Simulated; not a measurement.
Gas-phase electronic energies from the program, PBE0-D4/def2-TZVP geometries. CCSD(T)/CBS adds triple-zeta CCSD(T) − MP2 to the extrapolated MP2 energy (def2 sets, frozen cores). This one scheme is used for every species. DFT in def2-TZVPP. One conformer a species, not always the lowest.

Consider the ligand exchange at the Si–N bond: `OC(F)=C=N[SiH3]` + `[SH][AlH][SH]` → `[SiH3][S][AlH][SH]` + `N=C=C(O)F`.

```
             species  r2SCAN energy (Eh)
   `OC(F)=C=N[SiH3]`          -597.82610
     `[SH][AlH][SH]`         -1040.65524
`[SiH3][S][AlH][SH]`         -1331.35391
         `N=C=C(O)F`          -307.13264
```

(1) Work out ΔE.

Largest T1 diagnostic among the species: 0.014.

Answers

(1) ΔE = (-1331.35391) + (-307.13264) − (-597.82610) − (-1040.65524) = -0.00521 Eh = -13.7 kJ/mol. CCSD(T)/CBS gives -13.6 kJ/mol.

In def2-TZVPP, CCSD(T) changes the Hartree–Fock value by −15.4 kJ/mol (the triples alone add −2.7 kJ/mol) and MP2 changes it by −14.2 kJ/mol. The D4 term adds −7.4 kJ/mol with B3LYP and −3.9 kJ/mol with PBE0; it sums over pairs of atoms, weighted by their polarisabilities, and B3LYP, whose exchange is more repulsive, gets the larger term.

B3LYP here is the variant with VWN-RPA as its local correlation; programs differ in this.

Wall-clock times of runs on species here (6 to 10 atoms): PBE0-D4/def2-TZVPP single point (4 runs), 2.3 to 6 s each; CCSD(T)/def2-TZVPP single point (4 runs), 20 s to 3 min each. They ran on 2 to 4 threads of Arm Neoverse V1 or Arm Neoverse V2 (where recorded). Some hosts were shared, so the times are rough. The program was a development build.
